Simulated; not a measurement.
Reactions of CH8GeO2Si, SMILES `O[SiH](O)[CH2][GeH3]`.

Calculated with an electronic-structure code (gas phase, PBE0-D4/def2-TZVP geometries, no zero-point term in ΔE). CCSD(T)/CBS adds triple-zeta CCSD(T) − MP2 to the extrapolated MP2 energy (def2 sets, frozen cores). This one scheme is used for every species. For Br, Ge outer-core shells are correlated without core-valence functions, which leaves a few kJ/mol of doubt a bond. Scalar relativity is left out up to krypton. One conformer a species, not always the lowest.

Q: Order these by ΔE at CCSD(T)/CBS, lowest first. (Best estimate.)
A. `O[SiH](O)[CH2][GeH3]` + `F[SiH](F)N[SiH](Cl)Cl` → `O[SiH](O)N[SiH](Cl)Cl` + `F[SiH](F)[CH2][GeH3]`
B. `O[SiH](O)[CH2][GeH3]` + `CC(F)Br` → `C[CH]([GeH3])Br` + `O[SiH](O)CF`
C. `O[SiH](O)[CH2][GeH3]` + `O[SiH](S)Cl` → `O[SiH](O)S[SiH](O)Cl` + `[CH3][GeH3]`
D. `O[SiH](O)[CH2][GeH3]` + `C=C(F)[SiH3]` → `C=[C]([SiH3])[GeH3]` + `O[SiH](O)CF`
E. `O[SiH](O)[CH2][GeH3]` + CH₃OH → `C[O][GeH3]` + `C[SiH](O)O`
F. `O[SiH](O)[CH2][GeH3]` + `F[SiH](F)[SiH](Cl)Cl` → `O[SiH](O)[SiH](Cl)Cl` + `F[SiH](F)[CH2][GeH3]`

A: C (-64.0 kJ/mol), E (-26.4 kJ/mol), F (-14.1 kJ/mol), A (-4.4 kJ/mol), D (+42.7 kJ/mol), B (+57.1 kJ/mol).

Largest T1 diagnostic: 0.013, for `C=C(F)[SiH3]`.

Wall times of runs on species here: PBE0-D4/def2-TZVP vibrational analysis (8 runs), 29 s to 2.1 min each. They ran on 2 to 4 threads of various Arm Neoverse and Intel Xeon processors (where recorded). Some shared hosts; development build.
